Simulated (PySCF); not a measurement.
PySCF was given this input:
```python
from pyscf import gto, scf, dft

mol = gto.Mole()
mol.atom = '''
    C    -2.478723   -0.306987   -0.189352
    C    -1.156976   -0.960818   -0.395603
    I     0.610703    0.210441    0.097311
    H    -2.645574   -0.001020    0.849198
    H    -3.264268   -1.007805   -0.476162
    H    -2.597038    0.610028   -0.776827
    H    -1.047558   -1.881764    0.197300
    H    -0.998647   -1.265998   -1.441283
'''
mol.basis = 'sto-3g'
mol.charge = 1
mol.spin = 1
mol.verbose = 3
mol.build()

mf = dft.UKS(mol)
mf.xc = 'b97m_v'
mf.kernel()
```

Problem. Give the number of basis functions at the level B97M-V/STO-3G (PySCF).

Solution. 42

Problem. What is the computed <S^2> (B97M-V/STO-3G)?

Solution. 0.751

Problem. Give the total energy at the level B97M-V/STO-3G.

Solution. -13860.928087 Ry

Problem. What HOMO energy does B97M-V/STO-3G give?

Solution. -12.11 eV

These values belong to the state on which the SCF converged, which isn't shown to be the lowest.
